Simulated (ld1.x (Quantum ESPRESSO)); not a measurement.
# Before and after: TM semilocal potential for Po (Z = 84)

```json
{
  "Element": "polonium",
  "Generator": "ld1.x (Quantum ESPRESSO) 7.5",
  "Type": "norm-conserving Troullier–Martins (semilocal form)",
  "Functional": "LDA (PZ)",
  "Relativity": "scalar-relativistic",
  "Frozen core": "[Xe] 4f14 5d10",
  "Valence charge": "6",
  "Reference configuration": "6s2 6p2 (charge +2)",
  "Partial waves": "6s (bound): rc 1.75 bohr; 6p (bound): rc 2.30 bohr; 6d channel at 0.25 Ry: rc 1.75 bohr",
  "Local potential": "the d channel",
  "Core correction": "Bessel-smoothed model core inside 1.60 bohr"
}
```

All-electron outer shells of the reference configuration (LDA (PZ), scalar-relativistic, ld1.x):

```csv
shell,level (eV),outermost node (bohr),outermost maximum (bohr)
6s,-34.35,0.95,1.77
6p,-21.48,1.10,2.16
```

Change: core correction Bessel-smoothed model core inside 2.08 bohr.

Cutoffs: the cutoffs (Ry, on a coarse ladder) from which the occupation-weighted sum of valence levels, in a spherical-Bessel basis at the reference potential, stays within 10 and 1 mRy of its value at 400 Ry; they do not see the model core or the augmentation charge, which bear on the density cutoff. Errors are all-electron minus pseudo energies relative to the spin-unpolarised reference configuration.

Q: What does the change do?

A: The potential gets neither clearly harder nor softer (30 Ry and 50 Ry → 30 Ry and 50 Ry); of the 9 tests that both files solve, the error grows in 1 and shrinks in 3 by more than 15 % and 0.3 meV (median size 16.9 → 16.3 meV); neither file shows a bound ghost. A semilocal file is local in each channel, so a ghost entry of none says nothing of the separable form that plane-wave codes build from it. A wider model core is smoother and lowers the density cutoff, which this test does not measure.

| quantity | base | changed |
| --- | --- | --- |
| cutoff, loose | 30 Ry | 30 Ry |
| cutoff, tight | 50 Ry | 50 Ry |
| bound ghosts | none | none |
| error for 6s2 6p4, meV [ΔE -26.72 eV] | -17 | -16 |
| error for 6s2 6p3, meV [ΔE -17.28 eV] | -3.8 | -3.5 |
| error for 6s2 6p1, meV [ΔE 25.87 eV] | -39 | -39 |
| error for 6s1 6p4, meV [ΔE -5.04 eV] | -6.0 | -4.5 |
| error for 6s2 6p4.3, meV [ΔE -28.16 eV] | -20 | -19 |
| error for 6s0 6p6, meV [ΔE -3.24 eV] | -45 | -38 |
| error for 6s2 6p0, meV [ΔE 60.89 eV] | -179 | -174 |
| error for 6s2 6p2 (spin-polarised), meV [ΔE -0.63 eV] | -0.1 | +5.5 |
| error for 6s2 6p4 (spin-polarised), meV [ΔE -27.16 eV] | -15 | -11 |
| s: phases at 2.49 bohr within 0.05 rad from the reference energy up to (Ry; the scan ends near 5) | 1.2 | 1.2 |
| p: phases at 2.49 bohr within 0.05 rad from the reference energy up to (Ry; the scan ends near 5) | 2.4 | 2.4 |
| d: phases at 2.49 bohr within 0.05 rad from the reference energy up to (Ry; the scan ends near 5) | 0.3 | 0.3 |

Time and hardware: of two timed runs behind this, the shorter took 3 s of wall time and the longer 4.3 s, on one thread (processor not recorded).
